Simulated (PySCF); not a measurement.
C5H6BN, SMILES C#CC1=CCB1N. Atoms are numbered in the order given.

```xyz
13

C      0.3405    -2.9468     0.0000
C      0.0233    -1.7725     0.0000
C     -0.2904    -0.3921     0.0000
C     -1.4823     0.2723     0.0000
C     -1.0120     1.7230     0.0000
B      0.4346     1.0049     0.0000
N      1.7559     1.4273     0.0000
H      0.6082    -3.9860     0.0000
H     -2.5057    -0.1281     0.0000
H     -1.3026     2.3056     0.8927
H     -1.3026     2.3056    -0.8927
H      2.5363     0.7802     0.0000
H      2.0271     2.4034     0.0000
```

The structure is a stationary point at B3LYP-D3(BJ)/def2-SVP. The structure was generated by enumeration, and PubChem lists no compound with its InChIKey, so it may never have been made. The values are those of a single conformer.

These are ωB97X/def2-TZVP in PySCF values and carry that method's errors.

ESP charges are fitted to the potential on shells at 1.4 to 2.0 van der Waals radii. Atomic charges (e):

```json
[
 {"atom": "C1", "IAO": "-0.25", "Löwdin": "-0.10", "ESP fit": "-0.51", "meta-Löwdin": "-0.23"},
 {"atom": "C2", "IAO": "-0.02", "Löwdin": "-0.08", "ESP fit": "0.11", "meta-Löwdin": "-0.02"},
 {"atom": "C3", "IAO": "-0.17", "Löwdin": "-0.06", "ESP fit": "-0.25", "meta-Löwdin": "(withheld)"},
 {"atom": "C4", "IAO": "-0.05", "Löwdin": "0.00", "ESP fit": "0.03", "meta-Löwdin": "-0.02"},
 {"atom": "C5", "IAO": "-0.42", "Löwdin": "-0.17", "ESP fit": "-0.55", "meta-Löwdin": "(withheld)"},
 {"atom": "B6", "IAO": "0.30", "Löwdin": "-0.58", "ESP fit": "0.71", "meta-Löwdin": "(withheld)"},
 {"atom": "N7", "IAO": "-0.56", "Löwdin": "0.07", "ESP fit": "-1.17", "meta-Löwdin": "(withheld)"},
 {"atom": "H8", "IAO": "0.20", "Löwdin": "0.13", "ESP fit": "0.33", "meta-Löwdin": "(withheld)"},
 {"atom": "H9", "IAO": "0.14", "Löwdin": "0.13", "ESP fit": "0.12", "meta-Löwdin": "0.11"},
 {"atom": "H10", "IAO": "0.14", "Löwdin": "0.14", "ESP fit": "0.14", "meta-Löwdin": "0.11"},
 {"atom": "H11", "IAO": "0.14", "Löwdin": "0.14", "ESP fit": "0.14", "meta-Löwdin": "0.11"},
 {"atom": "H12", "IAO": "0.28", "Löwdin": "0.19", "ESP fit": "0.46", "meta-Löwdin": "0.25"},
 {"atom": "H13", "IAO": "0.28", "Löwdin": "0.19", "ESP fit": "0.44", "meta-Löwdin": "0.25"}
]
```

Problem. Complete the blanks. (Estimate from the structure and the level; the computed values follow.)

Solution. 
- C3, meta-Löwdin: -0.13
- C5, meta-Löwdin: -0.34
- B6, meta-Löwdin: 0.20
- N7, meta-Löwdin: -0.45
- H8, meta-Löwdin: 0.17

Problem. Give the Mayer and Wiberg (Löwdin basis) orders of the bonds. (An estimate is asked for; the answer gives what the named calculation found.)

Solution. 
| bond | Mayer | Wiberg |
|---|---|---|
| C1–C2 | 2.82 | 2.90 |
| C2–C3 | 1.34 | 1.30 |
| C3–C4 | 1.73 | 1.71 |
| C4–C5 | 0.97 | 1.15 |
| C3–B6 | 0.98 | 1.06 |
| C5–B6 | 0.92 | 1.10 |
| B6–N7 | 1.41 | 1.88 |
| C1–H8 | 0.87 | 0.92 |
| C4–H9 | 0.94 | 0.86 |
| C5–H10 | 0.95 | 0.84 |
| C5–H11 | 0.95 | 0.84 |
| N7–H12 | 0.91 | 0.89 |
| N7–H13 | 0.91 | 0.89 |
